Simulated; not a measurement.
As I, configuration [Ar] 3d10 4s1 4p4 (not the ground configuration). Calculated with a radial shooting solver on a logarithmic mesh with Libxc functionals: Dirac Kohn-Sham, PBEsol, spin-unpolarised, spherical densities, point nucleus; open shells fill j = l - 1/2 first.

Spin-orbit splittings of the eigenvalues, e(l+1/2) - e(l-1/2), with zeta = 2 splitting/(2l+1) and mean radii in bohr:

\begin{tabular}{lrrrrr}
shell & occ. & splitting (eV) & zeta (eV) & <r> j=l-1/2 & <r> j=l+1/2 \\ \hline
2p & 6 & 36.52 & 24.34 & 0.1747 & 0.1784 \\
3p & 6 & 5.025 & 3.350 & 0.6102 & 0.6208 \\
3d & 10 & 0.7303 & 0.2921 & 0.6743 & 0.6790 \\
4p & 4 & 0.2932 & 0.1954 & 2.448 & 2.498 \\
\end{tabular}

Timing: the calculation behind this took 0.12 s of wall time on one thread (processor not recorded).
